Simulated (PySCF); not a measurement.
Computed XPS line lists of a few unrelated compounds.

Computed with PySCF, delta-SCF UKS SCAN, pcX-2 on the ionised atom, pcseg-1 elsewhere, spin-free X2C. Geometries: PBE0-D3(BJ)/def2-SVP; isolated species, one conformer each.

Line lists (1s up to Mg, 2p3/2 beyond, nothing for As, Ga or K; areas count atoms within a level, one atom standing for each set equivalent by bonding):
1. C 1s: 290.32 (area 1), 290.70 (area 1), 292.46 (area 1) eV; N 1s: 405.29 eV
2. C 1s: 291.11 (area 2), 291.17 (area 1) eV
3. Na 1s: 1076.18 eV
4. Li 1s: 63.08 eV; N 1s: 401.55 eV
5. C 1s: 290.85 (area 1), 291.43 (area 1), 292.66 (area 1), 292.75 (area 1) eV; O 1s: 538.66 eV; F 1s: 693.24 eV

Structures:
A. `C1(C)=C(F)[C@@H]1O`
B. `[K][Na]`
C. `CC(C)[AsH2+][GaH3-]`
D. `C#CCN`
E. `[NH2][Li]`

Q: Which list belongs to which compound?

A: 
- 1 = D: no other candidate has this set of levels. C 1s: 290.32 terminal alkyne carbon, 290.70 alkyne carbon, 292.46 sp3 carbon bound to nitrogen; N 1s: 405.29 primary amine nitrogen.
- 2 = C: no other candidate has this set of levels. C 1s: 291.11 methyl carbon (×2), 291.17 sp3 CH carbon.
- 3 = B: no other candidate has this set of levels. Na 1s: 1076.18 sodium bonded to K.
- 4 = E: no other candidate has this set of levels. Li 1s: 63.08 lithium bonded to N; N 1s: 401.55 nitrogen bonded to Li and 2 H.
- 5 = A: no other candidate has this set of levels. C 1s: 290.85 fully substituted alkene carbon, 291.43 allylic carbon, 292.66 carbinol carbon (C–OH), 292.75 vinylic C–F carbon; O 1s: 538.66 alcohol oxygen; F 1s: 693.24 vinyl fluorine.

1 of these hole states is spin-contaminated (⟨S²⟩ 0.87, against 0.75; counted from 0.85) and less certain.

Run times: 5 timed runs behind this (inputs of 2 to 17 atoms) took 0.59 to 59 s of wall time each (median 14 s), on one thread of Arm Neoverse V1 or Intel Xeon Platinum 8375C (where recorded). Some hosts were shared with other jobs.
